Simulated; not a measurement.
Reaction (formal exchange of groups at the Si–O bond): `C=C[SiH2][SiH](O)O` + `O=CO` → `C=C[SiH2][SiH2]O` + `O=C(O)O`

Program: an electronic-structure code. Geometries: PBE0-D4/def2-TZVP. ΔE: electronic, gas phase. CCSD(T)/CBS adds triple-zeta CCSD(T) − MP2 to the extrapolated MP2 energy (def2 sets, frozen cores). This one scheme is used for every species. Functionals use def2-TZVPP. B3LYP here is the variant with VWN-RPA as its local correlation; programs differ in this. Each species was taken in one conformer, which may not be the lowest.

`C=C[SiH2][SiH](O)O`:

Z-matrix (Å, degrees):
```
Si
C 1 1.867
Si 1 2.347 2 111.1
H 1 1.493 2 109.7 3 -121.6
H 1 1.491 2 109.7 3 121.5
C 2 1.331 1 124.3 3 8.4
H 2 1.090 1 117.9 3 -171.7
O 3 1.647 1 104.6 2 -173.9
O 3 1.652 1 112.6 2 -51.1
H 3 1.487 1 114.0 2 65.2
H 6 1.087 2 122.2 1 0.2
H 6 1.087 2 121.8 1 179.9
H 8 0.959 3 117.7 1 -169.7
H 9 0.959 3 117.2 1 -51.4
```

`O=CO`:

Z-matrix (Å, degrees):
```
C
O 1 1.194
O 1 1.335 2 125.1
H 1 1.099 2 125.1 3 -180.0
H 3 0.969 1 107.3 2 0.0
```

`C=C[SiH2][SiH2]O`:

```xyz
13

C    -1.962    0.823   -1.457
C    -1.108   -0.124   -1.078
Si    0.701    0.187   -0.766
Si    1.213   -0.172    1.491
O     0.724   -1.717    1.834
H    -1.642    1.845   -1.635
H    -3.019    0.619   -1.608
H    -1.491   -1.129   -0.911
H     1.020    1.599   -1.119
H     1.544   -0.717   -1.599
H     0.504    0.816    2.359
H     2.673    0.000    1.758
H     0.843   -2.031    2.731
```

`O=C(O)O`:

Cartesian coordinates in Å:
```
O -0.875 -0.942 -0.287
C -0.078 -0.084 -0.026
O -0.373 1.169 0.310
O 1.245 -0.230 -0.023
H -1.335 1.234 0.297
H 1.416 -1.147 -0.270
```

```tsv
level	ΔE (kJ/mol)	difference from CCSD(T)/CBS
PBE-D4	96.5	-14.3
r2SCAN-D4	98.5	-12.3
PBE0-D4	93.9	-16.9
B3LYP-D4	105.7	-5.1
ωB97X-V	98.5	-12.3
ωB97M-V	103.6	-7.2
B2PLYP	106.7	-4.1
PBE	93.7	-17.1
r2SCAN	97.7	-13.1
PBE0	91.4	-19.4
B3LYP	101.3	-9.5
HF/def2-TZVPP	93.2	-17.6
MP2/def2-TZVPP	111.8	1.0
SCS-MP2/def2-TZVPP	110.1	-0.7
CCSD/def2-TZVPP	105.5	-5.3
CCSD(T)/def2-TZVPP	107.0	-3.8
HF/def2-QZVPP	94.4	-16.4
MP2/def2-QZVPP	114.4	3.6
SCS-MP2/def2-QZVPP	112.8	2.0
HF/CBS(def2)	94.6	-16.2
MP2/CBS(def2)	115.6	4.8
CCSD/CBS(def2)	109.3	-1.5
CCSD(T)/CBS	110.8	0
```

Largest T1 diagnostic among the species: 0.016.

In def2-TZVPP, CCSD(T) changes the Hartree–Fock value by +13.8 kJ/mol (the triples alone add +1.4 kJ/mol) and MP2 changes it by +18.6 kJ/mol. The D4 term adds +4.4 kJ/mol with B3LYP and +2.5 kJ/mol with PBE0; it sums over pairs of atoms, weighted by their polarisabilities, and B3LYP, whose exchange is more repulsive, gets the larger term.

CCSD(T)/CBS has its own doubt, a few kJ/mol and more with outer-core shells, so smaller differences from it don't rank the levels.

Wall times of runs on species here (5 to 14 atoms): PBE-D4/def2-TZVPP single point (4 runs), 1.2 to 2.7 s each on 2 to 4 threads, plus one NVIDIA H100 GPU for one of the runs; r2SCAN-D4/def2-TZVPP single point (4 runs), 2.3 to 3.2 s each on 2 to 4 threads, plus one NVIDIA H100 GPU for one of the runs; wB97X-V/def2-TZVPP single point (4 runs), 3.2 to 4.7 s each on 2 to 4 threads, plus one NVIDIA H100 GPU for one of the runs; MP2/def2-QZVPP single point (3 runs), 6.5 to 17 s each on 2 to 4 threads, plus one NVIDIA H100 GPU for one of the runs; PBE0-D4/def2-TZVP relaxation (4 runs), 11 s to 1.7 min each on 2 to 4 threads, plus one NVIDIA H100 GPU for one of the runs; CCSD(T)/def2-QZVPP single point, 8 min on 2 threads. They ran on various AMD EPYC, Arm Neoverse and Intel Xeon processors. The hosts and some GPUs were shared with other jobs. The program was a development build.
